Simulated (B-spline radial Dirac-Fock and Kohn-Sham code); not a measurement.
## X-ray lines that fill the 2s vacancy in Cf⁵⁺

System: the Cf⁵⁺ ion in the configuration 1s2 2s2 2p6 3s2 3p6 3d10 4s2 4p6 4d10 4f14 5s2 5p6 5d10 5f7 6s2 6p6.

Input of the calculation (task.json; shells as n, l, electrons):

```json
{"items": [{
  "Z": 98,
  "q": 5,
  "cfg": [[1, 0, 2], [2, 0, 2], [2, 1, 6], [3, 0, 2], [3, 1, 6], [3, 2, 10], [4, 0, 2], [4, 1, 6], [4, 2, 10], [4, 3, 14], [5, 0, 2], [5, 1, 6], [5, 2, 10], [5, 3, 7], [6, 0, 2], [6, 1, 6]],
  "A": 251,
  "rrms": 5.8435,
  "do": ["binding", "quiet", "decay"],
  "holes": ["K", "L1", "L2", "L3", "M1", "M2", "M3", "M4", "M5", "N1", "N2", "N3", "N4", "N5", "N6", "N7"]
}]}
```

Run with: `python xray_run.py task.json out`

These are calculated numbers from a radial finite-basis atomic code; the model is one-electron (LDA, Dirac) transition rates at Dirac-Fock energies.

```csv
line,multipole,energy (eV),width (meV),share (%)
L1-L3,E1,6113.9,267,7.81
Lβ4 (L1-M2),E1,19664.2,1220,35.9
Lβ3 (L1-M3),E1,20892.4,895,26.2
L1-M4,E2,21532.6,64.8,1.90
L1-M5,E2,21769.3,96.0,2.81
Lγ2 (L1-N2),E1,24388.8,336,9.86
Lγ3 (L1-N3),E1,24722.0,293,8.57
L1-N4,E2,25023.0,11.4,0.335
L1-N5,E2,25082.8,18.5,0.542
L1-O2,E1,25677.9,88.3,2.59
Lγ4 (L1-O3),E1,25761.7,78.8,2.31
L1-O4,E2,25881.5,2.32,0.0680
L1-O5,E2,25894.3,3.80,0.111
L1-P2,E1,25996.8,17.9,0.524
L1-P3,E1,26013.5,15.5,0.454
```

The listed lines hold 100.0 % of the radiative rate. The radiative width is 3.41 eV in the length form and 3.44 eV in the velocity form; the two differ because the transition energies are not eigenvalue differences of the potential that gave the orbitals.
